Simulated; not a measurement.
Problem. Coulomb parameter of the 3d shell of neutral manganese in the model configuration [Ar] 3d4 4s2 4p1, as a second difference U = [E(n + 0.5) + E(n - 0.5) - 2 E(n)] / (0.5)^2 with all orbitals relaxed. "Bare": the charge of the atom changes with n. "Screened": the 4p shell takes up the change at fixed total charge, which measures U(3d,3d) + U(4p,4p) - 2 U(3d,4p). All-electron calculation, Dirac Kohn-Sham, LDA (Slater exchange, Perdew-Wang correlation), spin-unpolarised, spherical densities, finite nucleus; open shells are shared between the two j in proportion to 2j + 1; Fermi nuclear charge, rms radius 3.7057 fm. Program: a radial shooting solver on a logarithmic mesh with Libxc functionals. Estimate both.

Solution. U(bare) = 12.840 eV, U(screened by 4p) = 5.477 eV, against the Slater integral F0(3d,3d) = 22.950 eV with frozen orbitals. The step up makes a negative ion, whose loosely bound charge lowers the bare value.

Run times: 5 timed runs behind this took 0.08 s of wall time each, on one thread (processor not recorded).
